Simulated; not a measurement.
Consider the ligand exchange at the Si–C bond: `CO[Si@H](F)C#C[Si@@H](F)OC` + CH₃OH → `CO[SiH](F)OC` + `C#C[SiH](F)OC`.

Computed with an electronic-structure code on PBE0-D4/def2-TZVP structures; ΔE is electronic, products minus reactants. CCSD(T)/CBS is the MP2 limit (def2-TZVPP, def2-QZVPP) plus CCSD(T) − MP2 in def2-TZVPP, frozen cores. This one scheme is used for every species. Functionals use def2-TZVPP. One conformer a species, not always the lowest.

`CO[Si@H](F)C#C[Si@@H](F)OC`:

```xyz
18

C     3.064   -0.643    1.578
O     2.773   -1.737    0.729
Si    1.779   -1.735   -0.543
F     2.392   -0.910   -1.759
C     0.205   -0.911   -0.115
C    -0.838   -0.377    0.202
Si   -2.430    0.411    0.631
F    -2.091    1.525    1.718
O    -3.106    1.059   -0.685
C    -2.465    1.859   -1.659
H     3.771    0.038    1.099
H     3.513   -1.035    2.490
H     2.156   -0.090    1.839
H     1.589   -3.128   -0.968
H    -3.391   -0.536    1.212
H    -3.101    1.886   -2.544
H    -1.490    1.445   -1.935
H    -2.328    2.879   -1.290
```

CH₃OH:

Cartesian coordinates in Å:
```
C 0.132 0.326 0.058
O -0.614 -0.673 -0.599
H -0.005 1.250 -0.504
H 1.205 0.098 0.082
H -0.213 0.497 1.085
H -0.506 -1.498 -0.122
```

`CO[SiH](F)OC`:

Z-matrix (Å, degrees):
```
C
O 1 1.411
H 1 1.094 2 111.3
H 1 1.091 2 108.1 3 -119.5
H 1 1.095 2 111.2 3 121.6
Si 2 1.623 1 125.9 3 -54.7
O 6 1.612 2 108.9 1 169.0
F 6 1.597 2 107.7 1 48.2
H 6 1.471 2 113.8 1 -70.5
C 7 1.413 6 126.6 2 -48.1
H 10 1.094 7 110.9 6 -71.5
H 10 1.091 7 108.0 6 169.5
H 10 1.093 7 111.2 6 50.0
```

`C#C[SiH](F)OC`:

```xyz
11

C     2.565   -0.273    0.446
C     1.457   -0.643    0.147
Si   -0.226   -1.215   -0.252
F    -0.286   -1.378   -1.835
O    -1.327   -0.149    0.263
C    -1.295    1.251    0.073
H     3.547    0.052    0.706
H    -0.544   -2.512    0.362
H    -0.298    1.657    0.272
H    -1.587    1.508   -0.949
H    -2.005    1.702    0.766
```

CCSD(T)/CBS gives -77.0 kJ/mol.

(1) Another level gave -79.7 kJ/mol. Which?
A. PBE-D4/def2-TZVPP
B. BHLYP/def2-TZVPP
C. BLYP-D4/def2-TZVPP
D. CCSD/def2-TZVPP

Largest T1 diagnostic among the species: 0.012.

Answers

(1) D. CCSD/def2-TZVPP -79.7, BLYP-D4 -73.2, BHLYP -84.5, PBE-D4 -65.8 kJ/mol.

Leaving LDA and LC-ωPBE aside and taking each functional with its dispersion term where it has one, the values, not all of them listed here, spread over 18.3 kJ/mol, from BHLYP-D4 to revPBE-D4. LDA lies −8.7 kJ/mol from PBE without D4. In def2-TZVPP, CCSD(T) changes the Hartree–Fock value by +12.8 kJ/mol (the triples alone add +2.7 kJ/mol) and MP2 changes it by +14.4 kJ/mol.

CCSD(T)/CBS has its own doubt, a few kJ/mol and more with outer-core shells, so smaller differences from it don't rank the levels.

Wall times of runs on species here (6 to 18 atoms): PBE0-D4/def2-TZVPP single point (4 runs), 1.2 to 23 s each on 2 to 4 threads, plus one NVIDIA H100 GPU for 2 of the runs; BHLYP-D4/def2-TZVPP single point (4 runs), 1.3 to 18 s each on 2 to 4 threads, plus one NVIDIA H100 GPU for 2 of the runs; PBE-D4/def2-TZVPP single point (4 runs), 1.4 to 20 s each on 2 to 4 threads, plus one NVIDIA H100 GPU for 2 of the runs; MP2/def2-QZVPP single point (3 runs), 9 to 28 s each on 2 to 4 threads, plus one NVIDIA H100 GPU for 2 of the runs; PBE0-D4/def2-TZVP relaxation (4 runs), 6 to 47 s each on 2 to 4 threads, plus one NVIDIA H100 GPU for 2 of the runs; PBE0-D4/def2-TZVP vibrational analysis (2 runs), 29 s to 3.2 min each on 2 to 4 threads. The processor was Arm Neoverse V1 (where recorded). Some hosts and some GPUs were shared, so the times are rough. The program was a development build.
